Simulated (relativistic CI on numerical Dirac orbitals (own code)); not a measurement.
## Radial parameters of Lr⁹⁺

Method of calculation: Dirac-Coulomb-Breit CI, separate exchange-only KLI orbitals for each configuration, model QED, unscaled Slater integrals (own radial code, finite nucleus).

Slater integrals F^k, G^k are unscaled and averaged over j, outside the closed core [Xe] 4f14 5d10; ζ comes from projecting the Hamiltonian with its Breit term on Σ l·s of the shell.

- 5f⁸6s²6p⁶: F^2(5f,5f) = 119160, F^4(5f,5f) = 79533, F^6(5f,5f) = 59094, ζ(5f) = 7306.5 cm⁻¹; <r>(5f) = 0.8523, <r^2>(5f) = 0.8402 (bohr units).
- 5f⁹6s²6p⁵: F^2(5f,5f) = 117890, F^4(5f,5f) = 78596, F^6(5f,5f) = 58358, ζ(5f) = 7016, F^2(5f,6p) = 76731, G^2(5f,6p) = 41587, G^4(5f,6p) = 32731, ζ(6p) = 144710 cm⁻¹; <r>(5f) = 0.8609, <r^2>(5f) = 0.8581, <r>(6p) = 1.279, <r^2>(6p) = 1.824 (bohr units).
- 5f¹⁰6s6p⁵: F^2(5f,5f) = 117050, F^4(5f,5f) = 77978, F^6(5f,5f) = 57873, ζ(5f) = 6895.5, G^3(5f,6s) = 54839, F^2(5f,6p) = 76375, G^2(5f,6p) = 41733, G^4(5f,6p) = 32764, G^1(6s,6p) = 102140, ζ(6p) = 140720 cm⁻¹; <r>(5f) = 0.8666, <r^2>(5f) = 0.8703, <r>(6s) = 1.097, <r^2>(6s) = 1.337, <r>(6p) = 1.286, <r^2>(6p) = 1.844 (bohr units).

Averages of the first 3 configurations, taken without configuration mixing, which lowers the lowest level and can move excited configurations by several eV; other configurations of the list can lie among them:

```csv
Configuration,Parity,States,Average energy above the lowest level (eV)
5f⁸6s²6p⁶,even,3003,19.1
5f⁹6s²6p⁵,even,12012,22.7
5f¹⁰6s6p⁵,odd,12012,78.2
```

Timing: the calculation behind this took 3.5 s of wall time on one thread (processor not recorded).
